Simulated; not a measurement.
Reaction (formal exchange of groups at a C–C bond): `CO/C(C)=C\F` + `CBC=S` → `CB(C)C=S` + `CO/C=C/F`

Isolated molecules relaxed with PBE0-D4/def2-TZVP; ΔE leaves out vibrations. CCSD(T)/CBS adds triple-zeta CCSD(T) − MP2 to the extrapolated MP2 energy (def2 sets, frozen cores). Double bonds are as drawn, so ΔE can hold a change between cis and trans. DFT in def2-TZVPP. B3LYP here is the variant with VWN-RPA as its local correlation; programs differ in this. Each species was taken in one conformer, which may not be the lowest.

```
        level  ΔE (kJ/mol)
       PBE-D4        -27.8
      ωB97M-V        -33.6
        B3LYP        -33.7
HF/def2-QZVPP        -41.0
```

Question: What does CCSD(T)/CBS give? (Estimate.)

Answer: Computed: -32.3 kJ/mol. The listed levels differ from it by 4.5, -1.3, -1.4, -8.7 kJ/mol.

Largest T1 diagnostic among the species: 0.019.

In def2-TZVPP, CCSD(T) changes the Hartree–Fock value by +9.6 kJ/mol (the triples alone add +3.0 kJ/mol) and MP2 changes it by +11.0 kJ/mol.

CCSD(T)/CBS has its own doubt, a few kJ/mol and more with outer-core shells, so smaller differences from it don't rank the levels.

Wall-clock times of runs on species here (9 to 13 atoms): PBE-D4/def2-TZVPP single point (4 runs), 1.6 to 3.2 s each; CCSD(T)/def2-TZVPP single point (4 runs), 56 s to 4 min each. They ran on 2 to 4 threads of various Arm Neoverse and Intel Xeon processors. The hosts were shared, so the times are rough. The program was a development build.
